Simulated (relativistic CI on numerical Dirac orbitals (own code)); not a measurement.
## Line list: Electric-dipole lines, Mt¹⁰⁶⁺

Calculated at this level of theory: Dirac-Coulomb-Breit CI, orbitals from a KLI potential per configuration, a model potential for QED, unscaled Slater integrals (own radial code, finite nucleus).

CI space (outside the closed core 1s2): 2s, 2p, 3s, 3p, 3d, 4s, 4p, 4d, 4f, 5s, 5p, 5d, 5f, 5g. Levels of other configurations are missing.

```csv
λ vac (Å),Lower,Upper,A (s⁻¹),gf,Branching (%)
0.3834,2p ²P°1/2 [2],3d ²D3/2 [7],8.98e+15,7.92e-01,84.8
0.5403,2p ²P°3/2 [3],3d ²D5/2 [8],8.24e+15,2.16e+00,97.7
1.0426,3d ²D3/2 [7],5f ²F°5/2 [20],6.31e+14,6.17e-01,58.5
1.0970,3d ²D5/2 [8],5f ²F°7/2 [23],5.98e+14,8.62e-01,60.2
1.1959,2s ²S1/2 [1],2p ²P°3/2 [3],6.64e+14,5.69e-01,99.4
1.4915,3p ²P°3/2 [6],4d ²D5/2 [14],8.99e+14,1.80e+00,24.4
1.4926,3d ²D3/2 [7],4f ²F°5/2 [13],1.81e+15,3.64e+00,89.2
1.5936,3d ²D5/2 [8],4f ²F°7/2 [15],1.79e+15,5.46e+00,95.1
3.2054,4p ²P°3/2 [11],5d ²D5/2 [21],1.82e+14,1.68e+00,9.5
3.2079,4d ²D3/2 [12],5f ²F°5/2 [20],3.22e+14,2.98e+00,29.9
3.3950,4f ²F°5/2 [13],5g ²G7/2 [22],5.55e+14,7.68e+00,93.5
3.3955,4d ²D5/2 [14],5f ²F°7/2 [23],3.39e+14,4.68e+00,34.1
3.4819,4f ²F°7/2 [15],5g ²G9/2 [24],5.56e+14,1.01e+01,96.8
4.0186,4p ²P°3/2 [11],5s ²S1/2 [16],1.76e+14,8.54e-01,18.8
4.0277,3s ²S1/2 [4],3p ²P°3/2 [6],1.09e+14,1.06e+00,6.5
4.1182,3p ²P°1/2 [5],3d ²D3/2 [7],7.25e+13,7.37e-01,0.7
9.7600,4s ²S1/2 [9],4p ²P°3/2 [11],2.63e+13,1.50e+00,2.4
9.9523,4p ²P°1/2 [10],4d ²D3/2 [12],2.20e+13,1.30e+00,0.5
19.454,5s ²S1/2 [16],5p ²P°3/2 [18],8.49e+12,1.93e+00,1.2
19.813,5p ²P°1/2 [17],5d ²D3/2 [19],7.61e+12,1.79e+00,0.3
```

Terms are leading LS components. Brackets give the number of a level in order of energy, since labels repeat. The list gives strong lines, with weight on those to low levels, without lines whose two gauges differ by over a factor of 2.5. Levels whose partners in the same complex of configurations lie outside the list can be far off, and so can their lines. Rates are taken at the computed energies, electric ones in the length gauge.

At this charge energies of transitions that change n are usually good to better than 1 %, and those within a shell (Δn = 0) to a few per cent.

Run time: the calculation behind this took 0.77 s of wall time on one thread (processor not recorded).
